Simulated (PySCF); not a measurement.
Highest harmonic wavenumber (cm⁻¹) of eight silicon and germanium compounds: PBE-D3(BJ) beside PBE0-D3(BJ), computed with PySCF for isolated molecules in the bases named; differences from unrounded values. The eight are the first of their class met in an unordered collection, after screening for sound electronic states; none was chosen by its value. Each level has its own optimised geometry.

```json
[
 {"molecule": "Ge(H)2(OEt)(NH2) (C2H9GeNO), SMILES CC[O][GeH2][NH2]", "basis": "def2-SVP", "PBE0-D3(BJ)": "3711", "PBE-D3(BJ)": "___", "difference": "___"},
 {"molecule": "C₂H₈N₂OSi, SMILES C/C=N\\[Si@H](N)O", "basis": "def2-SVP", "PBE0-D3(BJ)": "3932", "PBE-D3(BJ)": "3742", "difference": "-190"},
 {"molecule": "Si(H)(F)(vinyl)2 (C4H7FSi), SMILES C(=C)[SiH](F)C=C", "basis": "def2-SVP", "PBE0-D3(BJ)": "3244", "PBE-D3(BJ)": "3148", "difference": "-96"},
 {"molecule": "C₂H₇ClO₂Si, SMILES CCO[SiH](O)Cl", "basis": "def2-SVP", "PBE0-D3(BJ)": "3929", "PBE-D3(BJ)": "___", "difference": "___"},
 {"molecule": "C₃H₄Cl₂Ge, SMILES ClC1=[CH][Ge@H]([Cl])[CH2]1", "basis": "def2-SVP", "PBE0-D3(BJ)": "3264", "PBE-D3(BJ)": "3174", "difference": "-91"},
 {"molecule": "Ge(H)(Cl)2(vinyl) (C2H4Cl2Ge), SMILES C=[CH][GeH]([Cl])[Cl]", "basis": "def2-SVP", "PBE0-D3(BJ)": "3252", "PBE-D3(BJ)": "___", "difference": "___"},
 {"molecule": "C3H5FOSi, SMILES C([Si@@H](O)C#C)F", "basis": "def2-SVP", "PBE0-D3(BJ)": "3936", "PBE-D3(BJ)": "3767", "difference": "-170"},
 {"molecule": "C3H8FNSi, SMILES CC/N=C/[SiH2]F", "basis": "def2-SVP", "PBE0-D3(BJ)": "3170", "PBE-D3(BJ)": "3080", "difference": "-90"}
]
```

### Question
Some entries are withheld; supply them. (The exact figures need the calculation; the answer reports its results.)

### Answer

- Ge(H)2(OEt)(NH2) (C2H9GeNO), SMILES CC[O][GeH2][NH2], PBE-D3(BJ): 3568
- Ge(H)2(OEt)(NH2) (C2H9GeNO), SMILES CC[O][GeH2][NH2], difference: -143
- C₂H₇ClO₂Si, SMILES CCO[SiH](O)Cl, PBE-D3(BJ): 3760
- C₂H₇ClO₂Si, SMILES CCO[SiH](O)Cl, difference: -169
- Ge(H)(Cl)2(vinyl) (C2H4Cl2Ge), SMILES C=[CH][GeH]([Cl])[Cl], PBE-D3(BJ): 3156
- Ge(H)(Cl)2(vinyl) (C2H4Cl2Ge), SMILES C=[CH][GeH]([Cl])[Cl], difference: -96

PBE-D3(BJ) lies below PBE0-D3(BJ) in 8 and above it in 0 of the eight; the mean signed difference is -131 and the largest -190 cm⁻¹.
